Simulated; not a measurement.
input.yaml

```yaml
crystal:
  periodic: [false, false, false]
  atoms:
    - { symbol: Hf, position_ang: [0.0, 0.0, 0.0] }
    - { symbol: O, position_ang: [0.0, 0.0, 2.42] }
    - { symbol: H, position_ang: [-0.9095, -0.2814, 2.7571] }
    - { symbol: F, position_ang: [1.8671, 0.0, -0.6593] }
    - { symbol: F, position_ang: [-0.9326, 1.6157, -0.6593] }
    - { symbol: Cl, position_ang: [-1.1869, -2.0563, -0.8392] }
    - { symbol: F, position_ang: [0.8484, -1.9904, 0.7189] }
    - { symbol: H, position_ang: [0.5489, -1.2879, 1.8915] }
basis:
  gaussian: { orbitals: def2-SVP }
hamiltonian:
  xc: b3lyp
relax:
  f_tol: 0.15
  max_steps: 25
  restrain:
    - { distance: [0, 6], at: 1.98, k: 30.0 }
    - { distance: [7, 1], at: 1.01, k: 30.0 }
    - { distance: [0, 1], at: 3.27, k: 30.0 }
    - { distance: [7, 6], at: 2.12, k: 30.0 }
```

Run as:

```bash
$ dft run input.yaml --threads 4 --pin off --max-ram 5120MiB --backend cpu --events-out ev --progress --plain --runs-dir out
```

Hardware: 4 threads of AMD EPYC 7B13 (Zen 3), on a shared host.

Q: Roughly how long does this run take, and how much memory?

A: 37 s, with a peak of 0.3 GiB, for 19 ionic steps.
